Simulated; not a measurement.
Two isomers of C3H8BCl: A = `BCCCCl`, B = `CC(C)BCl`.

Isolated molecules relaxed with PBE0-D4/def2-TZVP; ΔE leaves out vibrations. CCSD(T)/CBS adds triple-zeta CCSD(T) − MP2 to the extrapolated MP2 energy (def2 sets, frozen cores). Functionals use def2-TZVPP. B3LYP here is the variant with VWN-RPA as its local correlation; programs differ in this. One conformer a species, not always the lowest.

A:

```xyz
13

B     1.656   -1.153   -0.763
C     0.790    0.034   -0.284
C    -0.509   -0.266    0.447
C    -1.389    0.941    0.675
Cl   -1.963    1.648   -0.865
H     1.195   -2.255   -0.868
H     2.790   -0.971   -1.104
H     1.379    0.798    0.238
H     0.551    0.516   -1.255
H    -1.076   -1.029   -0.094
H    -0.288   -0.689    1.435
H    -0.854    1.737    1.194
H    -2.283    0.687    1.243
```

B:

```xyz
13

C     1.035    0.033   -0.979
C    -0.270   -0.135   -0.216
C    -0.079   -0.954    1.068
B    -1.082    1.160    0.084
Cl   -0.614    2.733   -0.521
H     0.891    0.569   -1.918
H     1.761    0.600   -0.389
H     1.483   -0.938   -1.208
H    -0.974   -0.708   -0.848
H    -1.023   -1.114    1.593
H     0.603   -0.446    1.756
H     0.353   -1.932    0.842
H    -2.084    1.132    0.736
```

Task: Which is lower in electronic energy at CCSD(T)/CBS, and by how much? (Estimate.)

Result: The calculation gave: B, by 37.3 kcal/mol.

Task: Give E(B) − E(A) in kcal/mol with PBE-D4, ωB97M-V, CCSD/def2-TZVPP, r2SCAN-D4, B3LYP, MP2/def2-TZVPP, PBE0-D4. (An estimate is asked.)

Result: The calculation gave: PBE-D4 -37.3, ωB97M-V -37.2, CCSD/def2-TZVPP -37.6, r2SCAN-D4 -38.1, B3LYP -36.4, MP2/def2-TZVPP -39.0, PBE0-D4 -37.5. None reverses the order clearly.

Largest T1 diagnostic: 0.010.

In def2-TZVPP, CCSD(T) changes the Hartree–Fock value by −2.5 kcal/mol (the triples alone add −0.3 kcal/mol) and MP2 changes it by −3.5 kcal/mol.

Wall times of runs on species here (13 atoms): PBE-D4/def2-TZVPP single point (2 runs), 2.8 to 3 s each; PBE0-D4/def2-TZVPP single point (2 runs), 3.2 to 3.3 s each; B97M-V/def2-TZVPP single point, 11 s; wB97M-V/def2-TZVPP single point (2 runs), 13 s each; CCSD(T)/def2-TZVPP single point (2 runs), 3.1 to 3.3 min each; PBE0-D4/def2-TZVP vibrational analysis, 3.2 min. They ran on 4 threads of Arm Neoverse V1 or Arm Neoverse V2. The hosts were shared, so the times are rough. The program was a development build.
